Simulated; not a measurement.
`[SiH3]SS[SiH3]` + `C[CH2][Al]([OH])[F]` → `[OH][Al]([F])[SiH3]` + `CCSS[SiH3]`  (redistribution)

Program: an electronic-structure code. Geometries: PBE0-D4/def2-TZVP. ΔE: electronic, gas phase. CCSD(T)/CBS is the MP2 limit (def2-TZVPP, def2-QZVPP) plus CCSD(T) − MP2 in def2-TZVPP, frozen cores. DFT in def2-TZVPP. B3LYP here is the variant with VWN-RPA as its local correlation; programs differ in this. Each species was taken in one conformer, which may not be the lowest.

```tsv
level	ΔE (eV)
PBE-D4	0.60
B3LYP-D4	0.71
ωB97X-V	0.68
PBE	0.60
r2SCAN	0.70
PBE0	0.64
CCSD/def2-TZVPP	0.72
HF/CBS(def2)	0.77
```

(1) What does CCSD(T)/CBS give? (Estimate.)

Largest T1 diagnostic among the species: 0.013.

Results:

(1) The calculation gave: +0.72 eV. The listed levels differ from it by -0.12, -0.01, -0.04, -0.12, -0.02, -0.08, 0.00, 0.05 eV.

From PBE to PBE0 (25 % exact exchange), in def2-TZVPP and without D4, ΔE moves by +0.05 eV.

CCSD(T)/CBS has its own doubt, a few kJ/mol and more with outer-core shells, so smaller differences from it don't rank the levels.

Wall times of runs on species here (8 to 13 atoms): PBE-D4/def2-TZVPP single point (4 runs), 1.6 to 12 s each; PBE0-D4/def2-TZVP vibrational analysis (3 runs), 99 s to 9.5 min each. They ran on 2 to 4 threads of various Arm Neoverse and Intel Xeon processors. The hosts were shared with other jobs. The program was a development build.
